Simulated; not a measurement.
Calculated with an electronic-structure code (gas phase, PBE0-D4/def2-TZVP geometries, no zero-point term in ΔE). CBS: MP2 limit from def2 TZ/QZ plus the TZ coupled-cluster correction, frozen cores. DFT in def2-TZVPP. B3LYP here is the variant with VWN-RPA as its local correlation; programs differ in this. Scalar relativity is left out up to krypton. One conformer a species, not always the lowest.

`O[SiH2][CH2][ZnH]` + `CN[SiH3]` → `CN([SiH3])[SiH2]O` + `[CH3][ZnH]`  (ligand exchange at the Si–C bond)

| level | ΔE (kJ/mol) | difference from CCSD(T)/CBS |
| --- | --- | --- |
| PBE-D4 | -44.9 | 4.1 |
| r2SCAN-D4 | -45.2 | 3.8 |
| ωB97M-V | -46.9 | 2.1 |
| B2PLYP | -49.7 | -0.7 |
| r2SCAN | -44.1 | 4.9 |
| PBE0 | -41.3 | 7.7 |
| B3LYP | -47.5 | 1.5 |
| HF/def2-TZVPP | -46.6 | 2.4 |
| SCS-MP2/def2-TZVPP | -52.2 | -3.2 |
| CCSD/def2-TZVPP | -49.0 | 0.0 |
| CCSD(T)/def2-TZVPP | -49.6 | -0.6 |
| HF/def2-QZVPP | -47.7 | 1.3 |
| SCS-MP2/def2-QZVPP | -52.3 | -3.3 |
| HF/CBS(def2) | -47.9 | 1.1 |
| MP2/CBS(def2) | -51.8 | -2.8 |
| CCSD/CBS(def2) | -48.3 | 0.7 |
| CCSD(T)/CBS | -49.0 | 0 |

Largest T1 diagnostic among the species: 0.014.

The D4 term adds −4.2 kJ/mol with B3LYP and −2.7 kJ/mol with PBE0; it sums over pairs of atoms, weighted by their polarisabilities, and B3LYP, whose exchange is more repulsive, gets the larger term. In def2-TZVPP, CCSD(T) changes the Hartree–Fock value by −3.1 kJ/mol (the triples alone add −0.7 kJ/mol) and MP2 changes it by −6.0 kJ/mol.

CCSD(T)/CBS has its own doubt, a few kJ/mol, so smaller differences from it don't rank the levels.

Wall times of runs on species here (6 to 14 atoms): PBE-D4/def2-TZVPP single point (4 runs), 0.9 to 7 s each on 2 to 4 threads, plus one NVIDIA H100 GPU for one of the runs; PBE0-D4/def2-TZVP vibrational analysis (2 runs), 20 s to 2.8 min each on 2 to 4 threads. They ran on various AMD EPYC and Arm Neoverse processors (where recorded). Some hosts and some GPUs were shared with other jobs. The program was a development build.
